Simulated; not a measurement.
All-electron atom: U II in [Rn] 5f3 7s2.

Calculated with a radial shooting solver on a logarithmic mesh with Libxc functionals: scalar-relativistic Kohn-Sham, LB94 model potential, spin-unpolarised, spherical densities, finite nucleus; Fermi nuclear charge, rms radius 5.8571 fm.

Energy parts (eV):
| part | energy |
|---|---|
| kinetic | 895821.63 |
| electron-nucleus | -1927231.48 |
| Hartree | 283365.10 |
(The LB94 potential has no energy functional, so no total or exchange-correlation energy is given.)

Orbitals (lengths in bohr, moments of r in powers of bohr; r(max) is where P^2 peaks):
orbital	occ.	eigenvalue (eV)	r(max)
1s	2	-116285.0	0.008123
2s	2	-21775.72	0.04827
2p	6	-18111.87	0.04123
3s	2	-5515.065	0.1366
3p	6	-4497.638	0.1394
3d	10	-3610.389	0.1139
4s	2	-1415.409	0.3046
4p	6	-1084.188	0.3256
4d	10	-748.6541	0.3289
4f	14	-392.7331	0.2854
5s	2	-324.8166	0.6309
5p	6	-221.3761	0.7024
5d	10	-112.8274	0.7962
5f	3	-16.3527	1.046
6s	2	-60.9518	1.337
6p	6	-35.6558	1.603
7s	2	-13.7633	3.162

The highest occupied level is 7s at -13.763 eV. Summed over all electrons, <r^2> = 80.10 bohr^2, which gives a Langevin (diamagnetic) susceptibility term of -63.4 x 10^-6 cm^3/mol. The density falls to 0.001 e/bohr^3 at r = 4.86 bohr. The electron density at the nucleus is 6.776e+06 e/bohr^3 (large components only).

Run time: the calculation behind this needed 1.2 s of wall time on one thread (processor not recorded).
